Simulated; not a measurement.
Os2+, configuration [Xe] 4f14 5d6.

All-electron calculation, scalar-relativistic Kohn-Sham, SCAN, spin-polarised, spherical densities, finite nucleus; open shells are filled with parallel spins first (spin-orbit coupling, left out, can overturn this in heavy ions); meta-GGA in the generalised Kohn-Sham scheme; Fermi nuclear charge, rms radius 5.4126 fm. Program: a radial shooting solver on a logarithmic mesh with Libxc functionals.

Energy parts (hartree):
| part | energy |
|---|---|
| total | -17252.4526 |
| kinetic | 19115.5709 |
| electron-nucleus | -42706.0551 |
| Hartree | 6677.2453 |
| exchange-correlation | -339.2138 |

Orbitals (lengths in bohr, moments of r in powers of bohr; <r^-3> diverges for s and p1/2; r(max) is where P^2 peaks):
| orbital | occ. | eigenvalue (hartree) | <r^2> | r(max) | <r^-3> |
|---|---|---|---|---|---|
| 1s up | 1 | -2717.856 | 0.0004336 | 0.01103 | - |
| 1s down | 1 | -2717.856 | 0.0004336 | 0.01103 | - |
| 2s up | 1 | -474.8582 | 0.006637 | 0.06334 | - |
| 2s down | 1 | -474.8521 | 0.006637 | 0.06334 | - |
| 2p up | 3 | -413.4726 | 0.005532 | 0.05219 | 21910 |
| 2p down | 3 | -413.4666 | 0.005532 | 0.05219 | 21910 |
| 3s up | 1 | -111.4252 | 0.04290 | 0.1785 | - |
| 3s down | 1 | -111.4231 | 0.04290 | 0.1785 | - |
| 3p up | 3 | -93.29031 | 0.04384 | 0.1772 | 4942 |
| 3p down | 3 | -93.28751 | 0.04384 | 0.1772 | 4942 |
| 3d up | 5 | -72.98702 | 0.03642 | 0.1446 | 625.0 |
| 3d down | 5 | -72.98135 | 0.03642 | 0.1446 | 625.0 |
| 4s up | 1 | -24.22260 | 0.2102 | 0.4050 | - |
| 4s down | 1 | -24.21086 | 0.2102 | 0.4050 | - |
| 4p up | 3 | -18.24669 | 0.2395 | 0.4250 | 1160 |
| 4p down | 3 | -18.23570 | 0.2394 | 0.4251 | 1160 |
| 4d up | 5 | -10.79969 | 0.2768 | 0.4347 | 127.2 |
| 4d down | 5 | -10.78705 | 0.2764 | 0.4347 | 127.2 |
| 4f up | 7 | -2.56217 | 0.3850 | 0.4062 | 22.86 |
| 4f down | 7 | -2.54367 | 0.3791 | 0.4061 | 22.99 |
| 5s up | 1 | -4.09757 | 1.152 | 0.9142 | - |
| 5s down | 1 | -3.99422 | 1.130 | 0.9090 | - |
| 5p up | 3 | -2.59222 | 1.557 | 1.037 | 175.5 |
| 5p down | 3 | -2.46849 | 1.533 | 1.029 | 180.8 |
| 5d up | 5 | -0.89259 | 3.277 | 1.339 | 10.33 |
| 5d down | 1 | -0.76702 | 3.443 | 1.331 | 10.19 |

The highest occupied level is 5d down at -20.872 eV. For comparison, the ionisation energy in NIST's Atomic Spectra Database is 25 eV (theoretical). In exact Kohn-Sham theory the highest level is minus the ionisation energy, but local and semilocal functionals leave it too shallow, through self-interaction and a potential that decays too fast; potentials with the right tail come closer. The density falls to 0.001 e/bohr^3 at r = 3.63 bohr.

The run behind this took 0.23 s on one thread (processor not recorded).
